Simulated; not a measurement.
Values are calculated unless marked as measured or tabulated.
All-electron atom: Am90+ in [He] 2s2 2p1. Code: a radial shooting solver on a logarithmic mesh with Libxc functionals. Model: scalar-relativistic Kohn-Sham, PBE, spin-unpolarised, spherical densities, point nucleus. Some entries of the table are withheld. Estimate them.

| orbital | occ. | eigenvalue (hartree) | <r^2> (bohr^2) | <1/r> (bohr^-1) |
|---|---|---|---|---|
| 1s | 2 | -5071.032 | 0.0002365 | 131.0 |
| 2s | 2 | (1) | 0.003326 | (2) |
| 2p | 1 | (3) | (4) | 26.09 |

Answer. 
(1) 2s eigenvalue (hartree): -1271.551
(2) 2s <1/r> (bohr^-1): 31.89
(3) 2p eigenvalue (hartree): -1118.710
(4) 2p <r^2> (bohr^2): 0.002952

The calculation behind this took 0.07 s of wall time on one thread (processor not recorded).
